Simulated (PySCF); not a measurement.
# Which functional comes closest?

Molecule: CF3C(O)NHCH3 (SMILES CNC(=O)C(F)(F)F).

Cartesian coordinates in Å; atom numbers follow the order of the lines, from 1:
```xyz
12

C    -1.920   -0.084    0.003
N    -0.549    0.339    0.115
C     0.479   -0.485   -0.166
O     0.402   -1.638   -0.521
C     1.870    0.154    0.018
F     2.505   -0.424    1.028
F     1.793    1.470    0.282
F     2.591    0.001   -1.081
H    -2.461    0.507   -0.753
H    -1.919   -1.138   -0.304
H    -2.446    0.006    0.966
H    -0.338    1.292    0.383
```

Geometry PBE0-D3(BJ)/def2-SVP throughout; GIAO in PySCF, gas phase, one conformer, non-relativistic; equivalent atoms averaged; basis pcSseg-1.

Reference values (measured; G. Saielli, R. Bini, A. Bagno, Computational 19F NMR. 2. Organic compounds, RSC Adv. 2014, ESI (exp. from Berger-Braun-Kalinowski 1994 and Everett 1995)): δ(F6/F7/F8) = -76.5 ppm vs CFCl3. Computed shifts are taken against CFCl3, calculated as an isolated molecule at each level.

Question: How do the functionals HF, LDA, PBE, BP86, B3LYP, PBE0, mPW1PW91, B97-2 perform against the reference? Times are CPU seconds on shared hosts with different chips, so compare them loosely; the GGAs took longer than the global hybrids here, which isn't the general rule, and the cause wasn't traced.

Answer: 
| functional | kind | F6/F7/F8 | abs. error F | core-s |
| --- | --- | --- | --- | --- |
| HF | Hartree–Fock | -59.9 | 16.6 | 10 |
| LDA | LDA | -108.9 | 32.4 | 36 |
| PBE | GGA | -108.2 | 31.7 | 20 |
| BP86 | GGA | -108.6 | 32.1 | 20 |
| B3LYP | global hybrid | -93.0 | 16.5 | 12 |
| PBE0 | global hybrid | -91.6 | 15.1 | 17 |
| mPW1PW91 | global hybrid | -91.1 | 14.6 | 12 |
| B97-2 | global hybrid | -92.0 | 15.5 | 12 |

For ¹⁹F the closest is mPW1PW91 (14.6 ppm) and the furthest LDA (32.4 ppm). One molecule is a small sample, and vibrational and solvent effects are absent from the calculation.
